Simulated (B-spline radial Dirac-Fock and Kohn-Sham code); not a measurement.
Scattering functions of Np⁶⁸⁺

System: Np⁶⁸⁺ in the configuration [Ar] 3d7.

The computed values come from a radial finite-basis atomic code: Dirac-Fock densities. f₀ is the Fourier transform of the spherical electron density, S the Waller-Hartree incoherent function, and s = sin θ/λ.

```
s (Å⁻¹)      f₀      S
      0  25.000  0.000
   0.07  24.987  0.011
   0.08  24.983  0.015
   0.09  24.979  0.019
   0.11  24.969  0.028
   0.13  24.956  0.039
   0.16  24.934  0.059
   0.19  24.907  0.083
   0.23  24.864  0.121
   0.27  24.813  0.167
   0.32  24.737  0.234
   0.39  24.611  0.346
   0.46  24.462  0.479
   0.55  24.235  0.678
   0.65  23.941  0.937
   0.78  23.495  1.326
   0.93  22.898  1.842
    1.1  22.129  2.498
   1.31  21.067  3.391
   1.57  19.627  4.578
   1.87  17.874  5.991
   2.22  15.818  7.613
   2.65  13.443  9.471
```

f₀ starts at the number of electrons, 25. The sum of ⟨r²⟩ over the electrons is 0.3505 bohr².
